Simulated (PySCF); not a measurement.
**Ionisation energy of Rn⁷⁹⁺ by level of theory**

Rn⁷⁹⁺ [He] 2s2 2p3 (4S) → Rn⁸⁰⁺ [He] 2s2 2p2 (3P), as a difference of total energies. All numbers are calculated (PySCF 2.14, scalar relativity by spin-free X2C-1e, in an even-tempered Gaussian basis (18 s from 65 bohr⁻², ratio 2.2; 13 p from 84 bohr⁻², ratio 2.2; 5 d from 310 bohr⁻², ratio 2.4; 5 f from 460 bohr⁻², ratio 2.4; 4 g from 700 bohr⁻², ratio 2.4)). Correlated levels: nothing frozen; virtual orbitals above 40 to 60 times the deepest correlated orbital energy dropped. The calculations carry no spin-orbit coupling.

```json
{"method": "UHF", "ionisation energy (eV)": "23948.5"}
{"method": "LDA", "ionisation energy (eV)": "23937.6"}
{"method": "PBE", "ionisation energy (eV)": "23941.0"}
{"method": "PBE0", "ionisation energy (eV)": "23943.2"}
{"method": "r2SCAN", "ionisation energy (eV)": "23949.3"}
{"method": "B2PLYP", "ionisation energy (eV)": "23946.3"}
{"method": "B97-3", "ionisation energy (eV)": "23941.7"}
{"method": "MP2 (all electrons)", "ionisation energy (eV)": "23949.0"}
{"method": "SCS-MP2 (all electrons)", "ionisation energy (eV)": "23948.5"}
```

Spin-orbit coupling is strong in these open shells (close to jj coupling). The scalar numbers leave it out and a first-order estimate fails, so it can dominate the gap to the real levels.

For this ion Breit and QED terms and the two-electron picture change, all absent here, outweigh the differences among the correlated methods.

For comparison: 22990 ± 140 eV (theoretical estimate listed by NIST; NIST Atomic Spectra Database, ionization energies).
